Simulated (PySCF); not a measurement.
The aim was a calculation of C3H9SSi, charge -1, singlet, geometry from GFN2-xTB (a state made from the parent by changing its charge) (in this run its highest filled SCF level lies above zero, so its values depend strongly on the basis, on diffuse functions most of all) with CCSD/STO-3G run with PySCF.

Input for PySCF:
```python
from pyscf import gto, scf, cc

mol = gto.Mole()
mol.atom = '''
    C    -0.665279    1.391580   -1.267988
    Si   -0.035079   -0.042418   -0.153518
    C     1.438194   -0.769932   -1.151385
    C    -1.401889   -1.382224   -0.333242
    S     0.403258    0.487632    1.764800
    H    -0.888684    1.070315   -2.283944
    H    -1.569740    1.828113   -0.851207
    H     0.077789    2.183302   -1.325810
    H     1.825548   -1.660858   -0.662993
    H     1.165828   -1.040885   -2.170054
    H     2.252854   -0.051777   -1.205239
    H    -1.608149   -1.638924   -1.370955
    H    -2.331421   -1.040098    0.115354
    H    -1.111198   -2.293989    0.182995
'''
mol.basis = 'sto-3g'
mol.charge = -1
mol.spin = 0
mol.verbose = 3
mol.build()

mf = scf.RHF(mol)
mf.max_cycle = 2
mf.kernel()

mycc = cc.CCSD(mf)
mycc.kernel()
print('E(CCSD) = %.10f' % mycc.e_tot)
mf.analyze()
```

Output, abridged:

```
MO #13  energy= -3.7924442620528   occ= 2
MO #14  energy= -0.757809439530227 occ= 2
MO #15  energy= -0.719208187336082 occ= 2
MO #16  energy= -0.719208015834373 occ= 2
MO #17  energy= -0.450938658760873 occ= 2
MO #18  energy= -0.377411963477888 occ= 2
MO #19  energy= -0.358174038573724 occ= 2
MO #20  energy= -0.358173824560141 occ= 2
MO #21  energy= -0.348780030193473 occ= 2
MO #22  energy= -0.348779952342809 occ= 2
MO #23  energy= -0.332300824320554 occ= 2
MO #24  energy= -0.307995599931663 occ= 2
MO #25  energy= -0.178196378439437 occ= 2
MO #26  energy= -0.178196041738318 occ= 2
MO #27  energy= 0.0603657067517177 occ= 2
MO #28  energy= 0.21465700124829   occ= 2
MO #29  energy= 0.214657004096562  occ= 2
MO #30  energy= 0.714959433937586  occ= 0
MO #31  energy= 0.721888949239757  occ= 0
MO #32  energy= 0.721889381825411  occ= 0
MO #33  energy= 0.784229035237925  occ= 0
MO #34  energy= 0.876401606244786  occ= 0
MO #35  energy= 0.876402206836874  occ= 0
MO #36  energy= 0.897732681649345  occ= 0
MO #37  energy= 0.89963156941275   occ= 0
 ** Mulliken atomic charges  **
charge of    0C =     -0.29344
charge of    1Si =      0.49436
charge of    2C =     -0.29344
charge of    3C =     -0.29344
charge of    4S =     -0.68605
charge of    5H =     -0.00094
charge of    6H =      0.01247
charge of    7H =      0.01247
charge of    8H =      0.01247
charge of    9H =     -0.00094
charge of   10H =      0.01247
charge of   11H =     -0.00094
charge of   12H =      0.01247
charge of   13H =      0.01247

WARN: System has nonzero charge -1; the dipole moment is origin-dependent.
Location of origin: [0. 0. 0.]

Dipole moment(X, Y, Z, Debye): -0.94798, -1.14632, -4.14868
```

Find the mistake and give the fix.

The correlated step ran on an unconverged SCF. The run doesn't converge: `SCF not converged.`. Mend: converge the SCF first.
```diff
 mf = scf.RHF(mol)
-mf.max_cycle = 2
 mf.kernel()
```
The mended run converges to -796.42050 Eh.
